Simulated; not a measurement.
Md XCII, 10 electrons, occupied as [Ne].

Method: non-relativistic Kohn-Sham, LB94 model potential, spin-polarised, spherical densities, point nucleus; relativity is left out, which matters for an element this heavy; computed with a radial shooting solver on a logarithmic mesh with Libxc functionals.

Energy parts (hartree):
part                   energy
kinetic            19530.1686
electron-nucleus  -39916.2477
Hartree             1025.7343
(The LB94 potential has no energy functional, so no total or exchange-correlation energy is given.)

Orbitals (lengths in bohr, moments of r in powers of bohr; <r^-3> diverges for s and p1/2; r(max) is where P^2 peaks):
| orbital | occ. | eigenvalue (hartree) | <r^2> | <r^4> | <r^-3> | r(max) |
|---|---|---|---|---|---|---|
| 1s | 2 | -4845.757 | 0.0002981 | 2.232e-07 | - | 0.009935 |
| 2s | 2 | -1129.354 | 0.004418 | 0.00003214 | - | 0.05323 |
| 2p | 6 | -1111.003 | 0.003224 | 0.00001963 | 38820 | 0.04108 |

The highest occupied level is 2p at -30232 eV. Summed over all electrons, <r^2> = 0.02877 bohr^2, which gives a Langevin (diamagnetic) susceptibility term of -0.0228 x 10^-6 cm^3/mol. The density falls to 0.001 e/bohr^3 at r = 0.25 bohr. For comparison, the ionisation energy in NIST's Atomic Spectra Database is 31000 eV (theoretical). In exact Kohn-Sham theory the highest level is minus the ionisation energy, but local and semilocal functionals leave it too shallow, through self-interaction and a potential that decays too fast; potentials with the right tail come closer. The electron density at the nucleus is 7.252e+05 e/bohr^3.

Timing: the calculation behind this took 0.07 s of wall time on one thread (processor not recorded).
